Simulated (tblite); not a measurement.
C6H9N2O (charge +1).
Numbering: `[CH3:1][O:2][c:3]1[cH:4][n+:5]([CH3:6])[cH:7][cH:8][n:9]1` (hydrogens: H10, H11, H12 on C1; H13 on C4; H14, H15, H16 on C6; H17 on C7; H18 on C8)
Bond orders are those of one Lewis drawing.

Computed with GFN2-xTB (tblite), gas phase: Langevin dynamics at 300 K from the optimised GFN2-xTB geometry, time step 0.5 fs, friction 0.01 fs⁻¹, 2000 steps. The instantaneous temperature is 2·E(kin)/(3Nk) with all 3N coordinates.

| t (fs) | T (K) | E(pot) above start (eV) | C1–O2 (Å) | O2–C3 (Å) | C3–C4 (Å) | C4–N5 (Å) | N5–C6 (Å) | C1–H10 (Å) | C1–O2–C3–C4 (°) |
| --- | --- | --- | --- | --- | --- | --- | --- | --- | --- |
| 0 | 254 | 0.000 | 1.429 | 1.301 | 1.418 | 1.324 | 1.444 | 1.091 | 180 |
| 25 | 236 | 0.432 | 1.425 | 1.308 | 1.454 | 1.306 | 1.472 | 1.105 | -171 |
| 50 | 250 | 0.517 | 1.408 | 1.320 | 1.461 | 1.314 | 1.452 | 1.098 | -167 |
| 75 | 252 | 0.397 | 1.423 | 1.345 | 1.417 | 1.348 | 1.466 | 1.107 | -164 |
| 100 | 210 | 0.595 | 1.448 | 1.313 | 1.373 | 1.313 | 1.394 | 1.081 | -162 |
| 125 | 313 | 0.555 | 1.467 | 1.322 | 1.390 | 1.327 | 1.480 | 1.056 | -166 |
| 150 | 289 | 0.466 | 1.430 | 1.292 | 1.407 | 1.299 | 1.424 | 1.098 | 180 |
| 175 | 281 | 0.585 | 1.431 | 1.280 | 1.401 | 1.273 | 1.476 | 1.112 | 180 |
| 200 | 313 | 0.541 | 1.462 | 1.310 | 1.420 | 1.312 | 1.486 | 1.082 | 174 |
| 225 | 315 | 0.534 | 1.433 | 1.322 | 1.407 | 1.334 | 1.431 | 1.047 | 170 |
| 250 | 212 | 0.618 | 1.461 | 1.316 | 1.441 | 1.358 | 1.435 | 1.097 | 173 |
| 275 | 206 | 0.677 | 1.415 | 1.281 | 1.420 | 1.355 | 1.450 | 1.137 | 170 |
| 300 | 282 | 0.452 | 1.462 | 1.285 | 1.404 | 1.338 | 1.460 | 1.091 | 167 |
| 325 | 288 | 0.521 | 1.479 | 1.261 | 1.409 | 1.327 | 1.396 | 1.081 | 171 |
| 350 | 370 | 0.435 | 1.413 | 1.288 | 1.425 | 1.353 | 1.451 | 1.083 | 175 |
| 375 | 265 | 0.651 | 1.403 | 1.302 | 1.421 | 1.373 | 1.474 | 1.113 | -175 |
| 400 | 253 | 0.586 | 1.497 | 1.291 | 1.434 | 1.319 | 1.393 | 1.112 | -169 |
| 425 | 277 | 0.559 | 1.429 | 1.355 | 1.447 | 1.313 | 1.471 | 1.091 | -172 |
| 450 | 265 | 0.557 | 1.346 | 1.309 | 1.440 | 1.310 | 1.464 | 1.096 | 175 |
| 475 | 288 | 0.526 | 1.492 | 1.342 | 1.427 | 1.306 | 1.429 | 1.094 | 164 |
| 500 | 171 | 0.704 | 1.518 | 1.319 | 1.410 | 1.334 | 1.424 | 1.089 | 162 |
| 525 | 266 | 0.614 | 1.403 | 1.285 | 1.416 | 1.346 | 1.408 | 1.095 | 169 |
| 550 | 253 | 0.602 | 1.408 | 1.295 | 1.454 | 1.353 | 1.403 | 1.071 | 172 |
| 575 | 251 | 0.594 | 1.429 | 1.262 | 1.450 | 1.336 | 1.464 | 1.110 | -173 |
| 600 | 252 | 0.734 | 1.480 | 1.246 | 1.453 | 1.300 | 1.431 | 1.091 | -173 |
| 625 | 276 | 0.580 | 1.485 | 1.277 | 1.507 | 1.339 | 1.490 | 1.095 | -177 |
| 650 | 216 | 0.577 | 1.412 | 1.286 | 1.419 | 1.368 | 1.415 | 1.126 | -177 |
| 675 | 258 | 0.422 | 1.438 | 1.298 | 1.409 | 1.344 | 1.438 | 1.078 | -179 |
| 700 | 287 | 0.575 | 1.423 | 1.288 | 1.440 | 1.315 | 1.466 | 1.066 | 179 |
| 725 | 247 | 0.546 | 1.444 | 1.287 | 1.410 | 1.292 | 1.460 | 1.110 | -172 |
| 750 | 224 | 0.623 | 1.427 | 1.278 | 1.376 | 1.308 | 1.462 | 1.096 | -177 |
| 775 | 236 | 0.397 | 1.426 | 1.278 | 1.372 | 1.326 | 1.427 | 1.093 | -168 |
| 800 | 182 | 0.515 | 1.433 | 1.338 | 1.398 | 1.334 | 1.457 | 1.113 | -167 |
| 825 | 233 | 0.466 | 1.440 | 1.320 | 1.415 | 1.312 | 1.456 | 1.113 | -175 |
| 850 | 227 | 0.610 | 1.463 | 1.331 | 1.391 | 1.344 | 1.470 | 1.062 | 180 |
| 875 | 271 | 0.418 | 1.415 | 1.320 | 1.422 | 1.356 | 1.409 | 1.071 | 176 |
| 900 | 231 | 0.483 | 1.386 | 1.311 | 1.443 | 1.343 | 1.423 | 1.113 | 170 |
| 925 | 271 | 0.524 | 1.467 | 1.285 | 1.429 | 1.323 | 1.422 | 1.108 | 176 |
| 950 | 233 | 0.592 | 1.465 | 1.254 | 1.429 | 1.314 | 1.435 | 1.046 | 171 |
| 975 | 270 | 0.601 | 1.430 | 1.272 | 1.443 | 1.345 | 1.452 | 1.092 | 163 |
| 1000 | 281 | 0.579 | 1.432 | 1.268 | 1.446 | 1.340 | 1.436 | 1.104 | 172 |

Task: From 500 fs on, how do temperature and potential energy compare with equipartition?

Result: The mean temperature of these 21 frames is 245 K against the target 300 K, and the mean potential energy 0.56 eV against 48 × kT/2 = 0.62 eV for 48 classical harmonic modes. For 18 atoms in a canonical ensemble the temperature itself scatters by T·√(2/(3N)) = 58 K; here its standard deviation is 30 K. The whole run lasts only 10 friction times of 100 fs, so these averages carry a wide statistical error.

Task: What are the kinetic and total energies of the listed frame with the highest potential energy?

Result: The one at 600 fs, 0.734 eV above the start. Its kinetic energy is 3NkT/2 = 0.586 eV at 252 K, so the sum is 1.32 eV; over the listed frames the sum runs from 0.59 to 1.32 eV, since the thermostat adds and removes energy.

Task: How much do the listed bonds fluctuate from 500 fs on?

Result: 
| bond | at the start (Å) | mean (Å) | standard deviation (Å) |
| --- | --- | --- | --- |
| C1–O2 | 1.429 | 1.439 | 0.030 |
| O2–C3 | 1.301 | 1.290 | 0.024 |
| C3–C4 | 1.418 | 1.425 | 0.029 |
| C4–N5 | 1.324 | 1.332 | 0.019 |
| N5–C6 | 1.444 | 1.440 | 0.023 |
| C1–H10 | 1.091 | 1.092 | 0.020 |

The motion is classical and holds no zero-point motion.

The cost below is that of the whole dynamics run. The run took 13 s on Arm Neoverse V1, one thread, shared host, and the process peaked at 0.18 GiB of memory.
